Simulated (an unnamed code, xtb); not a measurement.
One start relaxed at several levels (xtb for GFN2-xTB, else the unnamed code in def2-TZVP; correlated levels with the program's default frozen cores; the unnamed code runs restricted): CH5NSi2, drawn as C[SiH2]N=[Si].

```xyz
9

Si    -0.7049     0.3834    -0.1712
N      0.0903     0.9570    -1.6518
Si     1.4879     1.7492    -1.5712
C      0.3561    -0.9052     0.6680
H     -2.0006    -0.2174    -0.5200
H     -0.9256     1.5139     0.7432
H      1.3273    -0.4548     0.9586
H      0.5334    -1.7490    -0.0300
H     -0.1639    -1.2774     1.5743
```
Charge 0, spin multiplicity 1.

MP2 started from a stationary point reached with PBE0-D3(BJ)/def2-TZVP. Bonds are judged by distance (1.2 times the sum of covalent radii, 1.32 for bridging hydrogen, 1.5 where pieces are held stiffly; atoms across a flat four-ring of two O, N, S or halogen bridges, and doubly bridged s-block atoms, are not joined).

| level | first stationary point | lowering from it (kcal/mol) | final structure | point group | C–Si bonds (Å) | N–Si bonds (Å) | C–H bonds (Å) | lowest mode (cm⁻¹) | rough cost (core-s, shared machine) |
|---|---|---|---|---|---|---|---|---|---|
| GFN2-xTB | minimum | 0.0 | same bonds | Cs | 1.900 | 1.604 to 1.703 | 1.086 | 74 | - |
| PBE0-D3(BJ) | minimum | 0.0 | same bonds | Cs | 1.866 | 1.561 to 1.714 | 1.092 to 1.093 | 104 | 200 |
| MP2 | minimum | 0.0 | same bonds | Cs | [?] | [?] | [?] | [?] | 500 (from a pre-relaxed start) |

**Question.** Estimate the withheld MP2 entries.

**Answer.** 
- MP2, C–Si bonds (Å): 1.867
- MP2, N–Si bonds (Å): 1.579 to 1.732
- MP2, C–H bonds (Å): 1.091 to 1.093
- MP2, lowest mode (cm⁻¹): 102
